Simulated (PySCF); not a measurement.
Molecule: `C[C](=S)[GeH2][NH][GeH3]`, C2H9Ge2NS.

Atoms are numbered as in `[CH3:1][C:2](=[S:3])[GeH2:4][NH:5][GeH3:6]`. Each H is labelled by its parent atom.

Geometry PBE0-D3(BJ)/def2-SVP throughout; GIAO in PySCF 2.14.0 with density-fitted response routines, gas phase, one conformer, non-relativistic; equivalent atoms averaged; basis pcSseg-1.

(1) How do the absolute shieldings σ depend on the functional? (a selection of nuclei; ppm; last column core-seconds on shared hosts with different chips, so compare them loosely)

(2) Which nucleus among those listed moves most, in ppm?

## Answers

(1) 
```csv
functional,kind,C2,C1,S3,Ge4,Ge6,N5,H(Ge4),H(C1),H(N5),core-s
HF,Hartree–Fock,-151.7,147.3,-698.8,1577.5,1618.3,285.6,27.10,28.31,32.89,15
LDA,LDA,-149.3,127.4,-942.6,1306.3,1358.3,247.6,25.32,27.18,31.00,29
PBE,GGA,-138.2,129.0,-847.5,1351.7,1393.5,246.4,26.02,27.62,31.59,35
BLYP,GGA,-146.6,125.1,-861.6,1333.9,1378.2,240.0,26.27,27.86,31.76,33
BP86,GGA,-138.2,128.5,-839.0,1344.5,1386.5,245.2,26.04,27.68,31.60,35
OPBE,GGA,-116.7,135.9,-770.6,1385.2,1414.2,251.3,26.22,27.61,31.66,33
KT2,GGA,-113.1,133.5,-681.6,1410.0,1450.1,249.8,26.01,27.70,31.56,45
KT3,GGA,-110.9,134.4,-676.8,1417.7,1450.8,248.0,26.44,27.87,31.81,46
B97-D,GGA,-127.9,130.2,-777.4,1356.3,1395.4,243.6,26.30,27.89,31.76,46
B3LYP,global hybrid,-150.2,130.0,-865.3,1382.5,1426.9,252.5,26.41,27.91,32.03,34
PBE0,global hybrid,-142.8,134.7,-849.6,1412.8,1454.0,260.8,26.25,27.72,31.95,36
mPW1PW91,global hybrid,-144.0,133.9,-851.5,1407.8,1447.3,259.4,26.32,27.79,31.99,33
WP04,global hybrid,-154.4,124.4,-850.6,1386.9,1413.4,238.5,27.16,28.22,32.00,30
B97-2,global hybrid,-134.4,135.1,-800.2,1409.0,1447.8,257.3,26.42,27.86,32.02,33
BHandHLYP,global hybrid,-153.2,136.7,-832.2,1456.7,1500.4,267.1,26.64,28.02,32.34,31
CAM-B3LYP,range-separated hybrid,-156.0,134.2,-920.3,1397.7,1445.9,263.2,26.40,27.88,32.16,47
wB97X-D,range-separated hybrid,-148.8,135.5,-882.9,1411.9,1455.9,263.7,26.45,27.88,32.18,44
LC-wPBE,range-separated hybrid,-154.6,140.7,-978.7,1417.1,1460.8,274.9,26.46,27.85,32.28,54
```

(2) S3 (thione sulfur): from -978.7 ppm with LC-wPBE to -676.8 ppm with KT3. The smallest spread is 1.13 ppm, at H(C1). Proton shifts span only some 12 ppm, so a few tenths of a ppm matter as much there as several ppm in carbon.

Relativistic effects, spin–orbit coupling among them, are left out; they matter for Ge and for the light atoms bonded to it.
